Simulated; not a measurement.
Values are calculated unless marked as measured or tabulated.
Exchange energies: the exact (Fock) value of the Kohn-Sham orbitals and density-functional approximations, as 100 (|E| - |E exact|)/|E exact|, negative where the magnitude is too small. Species: Bk18+ [Xe] 4f14 5d10 6s1; Tc [Kr] 4d5 5s2; Zn2+ [Ar] 3d10; Li+ [He]; Tc+ [Kr] 4d5 5s1. Code: a radial shooting solver on a logarithmic mesh with Libxc functionals. Model: non-relativistic Kohn-Sham, r2SCAN, spin-polarised, spherical densities, point nucleus; meta-GGA in the generalised Kohn-Sham scheme. Every spin shell is full or empty, so the densities are truly spherical. Functionals are evaluated on that one density, not self-consistently.

functional	Bk18+	Tc	Zn2+	Li+	Tc+
exact (hartree)	-456.864	-124.339	-69.2244	-1.64718	-124.257
LDA	-3.65	-5.17	-5.80	-13.94	-5.17
B88	-0.01	+0.04	+0.28	-0.28	+0.03
PBE	-0.41	-0.42	-0.21	-1.45	-0.44
PW91	-0.04	+0.01	+0.22	-1.15	-0.01
PW86	-0.51	-0.08	+0.36	+0.39	-0.10
WC	-0.67	-0.91	-0.86	-3.49	-0.92
EV93	-0.57	-0.17	+0.44	+4.52	-0.19
revTPSS	-0.95	-0.88	-0.54	+0.27	-0.88
r2SCAN	-0.26	-0.06	+0.14	+0.33	-0.06
MS2	-0.73	-0.51	-0.18	+0.44	-0.52

Cost: 5 timed runs behind this took 0.12 to 0.38 s of wall time each (median 0.29 s), on one thread of Arm Neoverse N1. The hosts were shared with other jobs.
